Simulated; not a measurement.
Reactions of F2GeH6N2Si (`[NH2][GeH2][Si](N)(F)F`).

Isolated molecules relaxed with PBE0-D4/def2-TZVP; ΔE leaves out vibrations. CBS: MP2 limit from def2 TZ/QZ plus the TZ coupled-cluster correction, frozen cores. This one scheme is used for every species. DFT in def2-TZVPP. For Ge outer-core shells are correlated without core-valence functions, which leaves a few kJ/mol of doubt a bond. Scalar relativity is left out up to krypton. One conformer a species, not always the lowest.

```tsv
reaction	CCSD(T)/CBS(def2) (kcal/mol)
`[NH2][GeH2][Si](N)(F)F` + `CNCO` → `CN[Si](N)(F)F` + `[NH2][GeH2][CH2]O`	-24.4
`[NH2][GeH2][Si](N)(F)F` + NH₃ → `[NH2][GeH2][NH2]` + `N[SiH](F)F`	-3.2
`[NH2][GeH2][Si](N)(F)F` + `C[SiH2]N` → `N[SiH2]C[Si](N)(F)F` + `[NH2][GeH3]`	-6.6
`[NH2][GeH2][Si](N)(F)F` + H–F → `N[Si](F)(F)F` + `[NH2][GeH3]`	?
`[NH2][GeH2][Si](N)(F)F` + `[NH2][GeH2][NH2]` → `[NH2][GeH2][NH][GeH2][NH2]` + `N[SiH](F)F`	-7.7
`[NH2][GeH2][Si](N)(F)F` + `N[SiH](N)F` → `[NH2][GeH2][NH][SiH](N)F` + `N[SiH](F)F`	?
`[NH2][GeH2][Si](N)(F)F` + SiH₄ → `[NH2][GeH3]` + `N[Si](F)(F)[SiH3]`	3.2
`[NH2][GeH2][Si](N)(F)F` + `N[SiH](O)Cl` → `[NH2][GeH2][O][SiH](N)Cl` + `N[SiH](F)F`	-15.7
```

**Question.** Fill in the missing values. (An estimate is asked.)

**Answer.** The calculation gave: `[NH2][GeH2][Si](N)(F)F` + H–F → `N[Si](F)(F)F` + `[NH2][GeH3]`: -36.5 kcal/mol; `[NH2][GeH2][Si](N)(F)F` + `N[SiH](N)F` → `[NH2][GeH2][NH][SiH](N)F` + `N[SiH](F)F`: -8.1 kcal/mol.

Largest T1 diagnostic: 0.012, for `N[Si](F)(F)[SiH3]`.

Wall times of runs on species here (2 to 15 atoms): PBE0-D4/def2-TZVPP single point (19 runs), 0.15 to 7.5 s each on 2 to 4 threads, plus one NVIDIA H100 GPU for 5 of the runs; PBE0-D4/def2-TZVP vibrational analysis (12 runs), 1.2 s to 2.8 min each on 2 to 4 threads. They ran on various AMD EPYC and Arm Neoverse processors (where recorded). Some hosts and some GPUs were shared with other jobs. The program was a development build.
